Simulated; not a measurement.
C₂H₆N (SMILES C[N]C), doublet, at a GFN2-xTB geometry; CCSD/3-21G.

A correct input:

The input:
Input:
```yaml
crystal:
  periodic: [false, false, false]
  atoms:
    - {symbol: C, position_ang: [1.21038693, -0.06406637, -0.15447247]}
    - {symbol: N, position_ang: [-0.03444764, 0.29146863, -0.69345432]}
    - {symbol: C, position_ang: [-1.17764586, 0.09419832, 0.09441112]}
    - {symbol: H, position_ang: [1.69188543, -0.78651789, -0.82594247]}
    - {symbol: H, position_ang: [1.17367087, -0.48123491, 0.86338227]}
    - {symbol: H, position_ang: [1.86282087, 0.81854994, -0.16149219]}
    - {symbol: H, position_ang: [-0.98869500, -0.34877932, 1.08415297]}
    - {symbol: H, position_ang: [-1.88247399, -0.53875757, -0.45942133]}
    - {symbol: H, position_ang: [-1.68933161, 1.05710944, 0.22084392]}
basis:
  gaussian:
    orbitals: 3-21G.json
magnetization: {spin_polarized: true, initial_magnetization: 1}
correlation: {method: ccsd}
```
The basis file holds 3-21G in the JSON format of the Basis Set Exchange.

It converges to -133.17307 Eh.

Edit:
```diff
 crystal:
-  periodic: [false, false, false]
   atoms:
```

**Question.** What happens when this is run?

**Answer.** periodic was left out. The program stops before any SCF cycle: `Error: YAML parse error: error: line 2 column 3: crystal: missing field 'lattice' (a structure is typed as 'lattice' and 'atoms', a molecule's as 'atoms' in Å alone, or read from a run's directory, 'checkpoint')`.

Edit:
```diff
 magnetization: {spin_polarized: true, initial_magnetization: 1}
-correlation: {method: ccsd}
+correlation: {method: ccsdt_}
```

**Question.** What does the program do after this edit?

**Answer.** The method is typed in a spelling that the program does not know. The program stops before any SCF cycle: `Error: YAML parse error: error: line 17 column 23: unknown variant 'ccsdt_', expected one of mp2, rpa, ccsd, ccsd_t, bccd, bccd_t, ccsdt, ccsdt_q, ccsdt_q_b, ccsdtq, fci, sc_nevpt2, fic_nevpt4_sd, fic_mrcisd_q, fic_mrcisd_q_relaxed`.

Edit:
```diff
     orbitals: 3-21G.json
-magnetization: {spin_polarized: true, initial_magnetization: 1}
 correlation: {method: ccsd}
```

**Question.** What happens when this is run?

**Answer.** The magnetization block was left out for an open shell. The run ends without an error and still treats the doublet, but on a restricted open-shell Hartree–Fock reference (⟨S²⟩ = 0.75, -132.8686 Eh) instead of the unrestricted one (⟨S²⟩ = 0.761, -132.8720 Eh). CCSD on it gives nearly the same energy, 18.9 µEh from the correct input's -133.17307 Eh.

Edit:
```diff
   gaussian:
-    orbitals: 3-21G.json
+  orbitals: 3-21G.json
 magnetization: {spin_polarized: true, initial_magnetization: 1}
```

**Question.** Predict the outcome of the edited job.

**Answer.** The block under gaussian lost its indent. The program stops before any SCF cycle: `Error: YAML parse error: error: line 14 column 11: 'gaussian:' is empty; name the basis at 'orbitals', or remove the key`.
